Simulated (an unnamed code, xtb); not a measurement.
**Two isomers of C3H3AlF**

Structure I is `[F][Al]1[CH]C=[CH]1`, a doublet and structure II is `C=C=[CH][Al][F]`, a doublet. Both are isolated molecules in the gas phase, relaxed with PBE-D3(BJ)/def2-SVP; the shapes shown needn't be the lowest conformers.

I (Å):

```yaml
atoms:
  - { symbol: C, position_ang: [0.8953, -1.1516, -0.0246] }
  - { symbol: C, position_ang: [1.3569, 0.1476, -0.3697] }
  - { symbol: C, position_ang: [0.3548, 1.0287, -0.8592] }
  - { symbol: Al, position_ang: [-0.8290, -0.4768, -0.5855] }
  - { symbol: F, position_ang: [-2.4311, -0.9339, -0.7438] }
  - { symbol: H, position_ang: [1.5448, -1.9454, 0.3672] }
  - { symbol: H, position_ang: [0.5507, 2.0639, -1.1677] }
  - { symbol: H, position_ang: [2.4207, 0.4513, -0.2646] }
```

II (Å):

```yaml
atoms:
  - { symbol: C, position_ang: [0.1612, 0.0287, -0.6986] }
  - { symbol: C, position_ang: [0.7766, -0.7611, -1.5532] }
  - { symbol: C, position_ang: [-0.4911, 0.8638, 0.0907] }
  - { symbol: Al, position_ang: [0.4431, -0.3744, -3.4652] }
  - { symbol: F, position_ang: [-0.5867, 0.9165, -3.8091] }
  - { symbol: H, position_ang: [1.4340, -1.5837, -1.2189] }
  - { symbol: H, position_ang: [-0.0324, 1.8092, 0.4239] }
  - { symbol: H, position_ang: [-1.5098, 0.6355, 0.4448] }
```

Energies in hartree; the thermal terms are from PBE-D3(BJ)/def2-SVP harmonic frequencies (ideal gas, rigid rotor, one conformer each, 298.15 K, 1 atm) and include the zero-point energy:

|  | I | II |
| --- | --- | --- |
| E, CCSD(T)/def2-SVP | −457.134357 | −457.118356 |
| zero-point energy | 0.046958 | 0.046117 |
| H(298 K) − E | 0.053329 | 0.053497 |
| G(298 K) − E | 0.018140 | 0.014636 |

Task: Work out ΔE, ΔE₀, ΔH and ΔG for I → II in kJ/mol (1 Eh = 2625.50 kJ/mol) and the equilibrium ratio [II]/[I].

Result: 1. ΔE = −457.118356 − (−457.134357) = +0.016001 Eh = +42.01 kJ/mol.
2. ΔE₀ = ΔE + ΔZPE = +0.016001 + (−0.000841) Eh = +39.80 kJ/mol.
3. ΔH = ΔE + (+0.000168) Eh = +42.45 kJ/mol.
4. ΔG = ΔE + (−0.003504) Eh = +32.81 kJ/mol, so ΔS = (ΔH − ΔG)/T = +32.3 J/(mol K).
5. kT = 0.9442 mEh, so K = [II]/[I] = exp(−ΔG/kT) = exp(−13.24) ≈ 1.8 × 10^−6.

Structure I is favoured at this temperature. An error of 4 kJ/mol in ΔG would change K by a factor of 5. Mirror images and further conformers aren't counted.

As drawn, II has 1 C=C in place of 1 C–Al, 1 C–C. Structure I has a 4-membered ring, II no ring.

Other levels gave ΔE = +25.0 (GFN2-xTB); +152.1 (HF/STO-3G, GFN2-xTB geometries); +53.2 (r2SCAN-D4/def2-SVP, GFN2-xTB geometries); +33.1 (PBE-D3(BJ)/def2-SVP); +61.3 (HF/def2-SVP); +38.5 (MP2/def2-SVP) kJ/mol. Open shells are spin-unrestricted, with notable spin contamination. The correlated steps freeze 9 core orbitals. Programs: unnamed code, xtb 6.7.1.

Wall times with 8 atoms in the input: unnamed code (12 runs), 0.34 to 82 s each. They ran on 2 threads of Intel Xeon Platinum 8259CL (Skylake/Cascade Lake). The hosts were shared with other jobs. The unnamed code was a development build.
